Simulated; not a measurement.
Breaking the Pb1–H2 bond in ClHPb (SMILES [Cl][PbH]) (multiplicity 1 held, fragments rigid). Energies count from the point at 1.863 Å.
Geometry at that point (charge 0, multiplicity 1):
```xyz
3

Pb    -0.21816    -0.21253     0.29360
H     -1.37766    -0.88692    -0.99886
Cl     1.13335     1.07734    -1.35741
```

R- and RO- levels are restricted; in cc, def2 and unpolarised 6-31G sets they are followed outwards from rest. Active spaces are followed from a long bond inwards. Curves can end on different states.

Frozen-core correlation. Filled d and f shells under p-block atoms count as core.

Run with Gaussian orbitals. Each number belongs to the level named beside it. In def2 rows elements past Kr take small-core potentials, without spin–orbit coupling.

**Question.** One of these levels gives 61.56 kcal/mol for the energy at R = 5.961 Å. Name it.
A) R-CCSDT/def2-SVP
B) R-CCSD/def2-SVP
C) CASSCF(2,2)/def2-SVP
D) R-CCSD(T)/def2-SVP

**Answer.** B, R-CCSD/def2-SVP. The others give 44.14 (R-CCSD(T)/def2-SVP), 55.70 (R-CCSDT/def2-SVP), 50.77 (CASSCF(2,2)/def2-SVP). With the bond stretched this far a single closed-shell reference breaks down, so R-CCSD ends too high and the perturbative triples of R-CCSD(T) overshoot and pull it too low: both values show a failure of the method, not the bond's true energy.

Doubts at one or more of the structures used: other coupled-cluster roots lie near (R-CCSD/def2-SVP, R-CCSD(T)/def2-SVP, R-CCSDT/def2-SVP); T1 above 0.05 (R-CCSD/def2-SVP, R-CCSD(T)/def2-SVP, R-CCSDT/def2-SVP); a restricted determinant that unrestricted orbitals would lower (R-CCSD/def2-SVP, R-CCSD(T)/def2-SVP, R-CCSDT/def2-SVP).
